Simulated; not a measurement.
Start from `[CH3][Ga]([F])[I]` and change one atom or group to get `[CH3][Ga]([F])[SH]`.

PBE0-D4/def2-TZVP geometries, multiplicity 1. Each molecule was computed in one conformer, which needn't be the lowest.

Elements past krypton have def2 core potentials. Scalar relativity is left out up to krypton.

```csv
property,`[CH3][Ga]([F])[I]`
zero-point energy (PBE0-D4/def2-TZVP) / kJ/mol,101.4
LUMO energy (PBE0/def2-TZVPP) / eV,-1.19
HOMO–LUMO gap (B3LYP/def2-TZVPP) / eV,6.10
LUMO energy (PBE/def2-TZVPP) / eV,-1.96
HOMO energy (PBE/def2-TZVPP) / eV,-6.65
size of the dipole moment (PBE/def2-TZVPP) / D,2.70
```

(1) What does the change do to each property? (Estimate.)

Answers

(1) The calculation gave: 
```json
{"property": "zero-point energy (PBE0-D4/def2-TZVP) / kJ/mol", "`[CH3][Ga]([F])[SH]`": "124.6", "shift": "23.2"}
{"property": "LUMO energy (PBE0/def2-TZVPP) / eV", "`[CH3][Ga]([F])[SH]`": "-0.71", "shift": "0.48"}
{"property": "HOMO–LUMO gap (B3LYP/def2-TZVPP) / eV", "`[CH3][Ga]([F])[SH]`": "6.63", "shift": "0.53"}
{"property": "LUMO energy (PBE/def2-TZVPP) / eV", "`[CH3][Ga]([F])[SH]`": "-1.49", "shift": "0.47"}
{"property": "HOMO energy (PBE/def2-TZVPP) / eV", "`[CH3][Ga]([F])[SH]`": "-6.64", "shift": "0.01"}
{"property": "size of the dipole moment (PBE/def2-TZVPP) / D", "`[CH3][Ga]([F])[SH]`": "3.27", "shift": "0.57"}
```

With PBE0 the HOMO falls by 0.06 eV and the LUMO rises by 0.48 eV, so the gap widens by about 0.54 eV. PBE moves the HOMO by 0.01 eV and ωB97M-V by -0.13 eV. The zero-point energy changes by 23.2 kJ/mol with +3 modes. Dipoles are sizes alone; their direction can turn.

B3LYP here is the variant with VWN-RPA as its local correlation; programs differ in this.

Spin–orbit coupling is left out; it splits and shifts lone-pair levels of the heavy atoms by tenths of an eV.

Positive LUMOs are unbound, so they and the gaps depend on the basis.

Wall times of runs on species here (7 to 8 atoms): PBE0-D4/def2-TZVPP single point (2 runs), 2.4 to 2.5 s each; B97M-V/def2-TZVPP single point (2 runs), 5.5 to 8 s each; wB97M-V/def2-TZVPP single point (2 runs), 7.5 to 9 s each; PBE0-D4/def2-TZVP relaxation (2 runs), 22 to 90 s each; PBE0-D4/def2-TZVP vibrational analysis (2 runs), 82 to 93 s each. They ran on 4 threads of AMD EPYC 7B13 or Arm Neoverse V1 (where recorded). Some hosts were shared, so the times are rough. The program was a development build.
